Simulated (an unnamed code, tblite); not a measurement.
Species of one formula, C6H16Ge (singlet), each relaxed with PBE-D4/def2-SVP in the unnamed code.

The xTB rows come from tblite. Correlated methods freeze 15 core orbitals; core or outer-core shells of Ge are correlated, in sets that lack core-valence functions.

Other spin states weren't relaxed.

A: Ge(iPr)Me3 (C6H16Ge)

B: GeHEt3 (C₆H₁₆Ge)

Task: Estimate their order by electronic energy at RPA@PBE/def2-TZVP, counted from the lowest.

Result: A (0.0) < B (12.3), in kcal/mol.

Task: Do the other levels pick the same lowest one?

Result: All that were run do. Energies above each level's lowest (kcal/mol):

```
              level    A     B
           GFN1-xTB  0.0   1.1
           GFN2-xTB  0.0   1.2
          HF/STO-3G  0.0  12.6
       HF/def2-TZVP  0.0   9.5
    PBE-D4/def2-SVP  0.0   9.9
   PBE-D4/def2-TZVP  0.0  11.6
revPBE-D4/def2-TZVP  0.0  11.7
  BLYP-D4/def2-TZVP  0.0  11.8
r2SCAN-D4/def2-TZVP  0.0  12.5
   B97M-V/def2-TZVP  0.0  11.4
   PBE0-D4/def2-SVP  0.0  10.1
  PBE0-D4/def2-TZVP  0.0  11.6
  RPA@PBE/def2-TZVP  0.0  12.3
      MP2/def2-TZVP  0.0  14.2
```
Point groups (tolerance 0.1 Å): A not assigned, B C3.

Cost: 26 timed runs behind this (inputs of 23 atoms) took up to 30 s of wall time each (median 7.5 s), on 1 to 4 threads of Arm Neoverse V1. The hosts were shared with other jobs. The unnamed code was a development build.
